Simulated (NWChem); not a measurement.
# GaH$_{4}$OF; SMILES of its parts O.[F][GaH2]

```xyz
7

Ga     0.4098    -0.2996     0.0278
H      0.9681    -0.6975     1.4382
H      1.0980    -0.3521    -1.3895
F     -1.4043    -0.3682    -0.0728
O     -0.1179     1.7996     0.1838
H     -1.0476     1.4731     0.1269
H      0.0556     2.2554    -0.6576
```
Atoms are numbered in this order, from 1.

Program: NWChem. Geometry: optimised at B3LYP/6-31G* (spherical d). Isotropic polarisability at PBE0/def2-SVPD. A Cauchy series cut after its second term is a line in ω².

```
row      ω² (10⁻³ Ha²)  α (bohr³)
-------  -------------  ---------
static            0.00      38.62
1065 nm           1.83      39.01
589 nm            5.98   withheld
400 nm           12.97      41.60
```

**Question.** Fit a straight line of the last column on the one before it, predict the withheld value, and compare with the run.

**Answer.** 
1. Means of the 3 shown rows: x = 4.933, y = 39.743. Slope Σ(x − x̄)(y − ȳ)/Σ(x − x̄)² = 22.74/98.56 = 0.2307; intercept 38.605.
2. The shown rows scatter about the line by 0.013 (root mean square); the largest residual is -0.02, at 1065 nm.
3. At x = 5.98 (589 nm; inside the shown range) the line gives 39.98.
4. The run gives 39.92, -0.06 from the line. The intercept estimates α(0), and the slope, 231 bohr³/Ha², the next Cauchy moment.
